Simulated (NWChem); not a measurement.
|  | SMILES | formula | geometry optimised at |
|---|---|---|---|
| A | C[S][Mg][F] | CH3FMgS | PBE0/def2-SVP |
| B | [NH]=[Cr](=[O])([SH])[SH] | CrNH3S2O | B3LYP/6-31G* (spherical d) |
| C | [PH2][InH2] | InPH4 | PBE0/def2-SVP |
| D | [SiH3][O][Cd][Cl] | CdSiH3OCl | PBE-D3(BJ)/def2-SVP |

Problem. Rank by dipole moment, lowest first, as NWChem gives it at B97-D/def2-SVP; def2 core potentials past Kr. Flexible species stand in one conformer each, which need not be the lowest.

Solution. D (0.20 D), C (0.76 D), B (1.27 D), A (1.74 D)
